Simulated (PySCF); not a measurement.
FK, charge +1, doublet, at the geometry of the source list (a state made from the parent by changing its charge; the spin is typed, not shown lowest).

The PySCF input:
```python
from pyscf import gto, scf, dft

mol = gto.M(
    atom='''
K    -0.53980000   -0.44520000   -0.72920000
F     0.53980000    0.44520000    0.72920000
''',
    basis='6-311+g(2d,p)',
    charge=1,
    spin=1,
    verbose=4,
)

mf = dft.UKS(mol)
mf.xc = 'm062x'
mf = mf.density_fit(auxbasis='def2-universal-jkfit')
mf.kernel()
```

What does this run give for the total energy, <S^2>, Mulliken (on the basis functions themselves) charges in atom order, nuclear repulsion energy?


```yaml
total_energy: -19032.7429 eV
"<S^2>": 0.752
Mulliken (on the basis functions themselves) charges in atom order: K1 0.96, F2 0.04
nuclear_repulsion_energy: 44.7699 Eh
```

These values belong to the state on which the SCF converged, which isn't shown to be the lowest.
